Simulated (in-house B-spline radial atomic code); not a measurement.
Spin-orbit splittings of orbital energies (j = l + 1/2 less j = l - 1/2) and ratios of mean radii (lower j over upper j) along the 60-electron series, configuration [Kr] 4d10 4f14. Computed with an all-electron radial atomic-structure program (B-spline basis): Dirac-Hartree-Fock, average of the configuration, finite nuclei.

For ions that NIST doesn't list, the configuration is carried over from the isoelectronic series.

| ion | Z | splitting of 4d (eV) | radius ratio of 4d | splitting of 3p (eV) | radius ratio of 3p | splitting of 4p (eV) | radius ratio of 4p |
| --- | --- | --- | --- | --- | --- | --- | --- |
| Th30+ | 90 | 40.298 | 0.97298 | 799.06 | 0.88969 | 212.83 | 0.91035 |
| Pa31+ | 91 | ? | ? | ? | ? | ? | ? |
| U32+ | 92 | 45.53 | 0.97201 | 895.95 | 0.88381 | 241.76 | 0.90617 |
| Np33+ | 93 | 48.332 | 0.97152 | 948.23 | 0.88076 | 257.46 | 0.90399 |
| Pu34+ | 94 | 51.265 | 0.97101 | 1003.14 | 0.87766 | 274.03 | 0.90177 |
| Am35+ | 95 | 54.332 | 0.9705 | 1060.92 | 0.87449 | 291.53 | 0.89949 |
| Cm36+ | 96 | 57.536 | 0.96997 | 1121.73 | 0.87124 | 310.01 | 0.89714 |
| Bk37+ | 97 | 60.884 | 0.96944 | 1185.64 | 0.86792 | 329.5 | 0.89474 |
| Cf38+ | 98 | 64.378 | 0.96889 | 1252.83 | 0.86453 | 350.07 | 0.89228 |
| Es39+ | 99 | 68.023 | 0.96834 | 1323.51 | 0.86106 | 371.76 | 0.88976 |
| Fm40+ | 100 | 71.823 | 0.96778 | 1397.81 | 0.85752 | 394.65 | 0.88717 |
| Md41+ | 101 | 75.784 | 0.96721 | 1475.98 | 0.85388 | 418.79 | 0.88451 |
| No42+ | 102 | 79.91 | 0.96663 | 1558.2 | 0.85016 | 444.26 | 0.88178 |
| Lr43+ | 103 | 84.205 | 0.96604 | 1644.65 | 0.84636 | 471.11 | 0.87898 |
| Rf44+ | 104 | 88.674 | 0.96544 | 1735.64 | 0.84246 | 499.43 | 0.87611 |
| Db45+ | 105 | 93.322 | 0.96484 | 1831.38 | 0.83847 | 529.31 | 0.87316 |
| Sg46+ | 106 | 98.154 | 0.96422 | 1932.14 | 0.83438 | 560.83 | 0.87013 |
| Bh47+ | 107 | ? | ? | ? | ? | ? | ? |
| Hs48+ | 108 | 108.39 | 0.96296 | 2149.92 | 0.82588 | 629.17 | 0.86381 |
| Mt49+ | 109 | 113.8 | 0.96232 | 2267.44 | 0.82148 | 666.16 | 0.86052 |
| Ds50+ | 110 | 119.42 | 0.96167 | 2391.27 | 0.81697 | 705.2 | 0.85714 |
| Rg51+ | 111 | ? | ? | ? | ? | ? | ? |
| Cn52+ | 112 | 131.29 | 0.96034 | 2659.42 | 0.80756 | 789.95 | 0.85008 |
| Fl54+ | 114 | 144.05 | 0.95898 | 2957.55 | 0.79766 | 884.45 | 0.8426 |
| Mc55+ | 115 | 150.77 | 0.95828 | 3119.15 | 0.7925 | 935.77 | 0.8387 |
| Lv56+ | 116 | 157.73 | 0.95758 | 3289.67 | 0.7872 | 989.98 | 0.83467 |
| Ts57+ | 117 | 164.93 | 0.95687 | 3469.87 | 0.78175 | 1047.32 | 0.83053 |
| Og58+ | 118 | 172.38 | 0.95614 | 3660.33 | 0.77614 | 1107.98 | 0.82625 |

(1) Fill in the row of Pa31+.

(2) Fill in the row of Bh47+.

(3) Fill in the row of Rg51+.

(4) With what power of Z does the column «splitting of 4d (eV)» change over this range?

Results:

(1) splitting of 4d (eV): 42.853; radius ratio of 4d: 0.9725; splitting of 3p (eV): 846.31; radius ratio of 3p: 0.88678; splitting of 4p (eV): 226.9; radius ratio of 4p: 0.90828.

(2) splitting of 4d (eV): 103.17; radius ratio of 4d: 0.9636; splitting of 3p (eV): 2038.22; radius ratio of 3p: 0.83019; splitting of 4p (eV): 594.08; radius ratio of 4p: 0.86701.

(3) splitting of 4d (eV): 125.25; radius ratio of 4d: 0.96101; splitting of 3p (eV): 2521.84; radius ratio of 3p: 0.81232; splitting of 4p (eV): 746.43; radius ratio of 4p: 0.85366.

(4) A fit of the logarithm of its size against log Z from Z = 90 to 118 has slope 5.36. An unscreened hydrogenic electron would give 4 at low Z; screening and relativity both raise the apparent power.

Cost: 28 timed runs behind this took 0.67 to 2.7 s of wall time each (median 0.9 s), on one thread (processor not recorded).
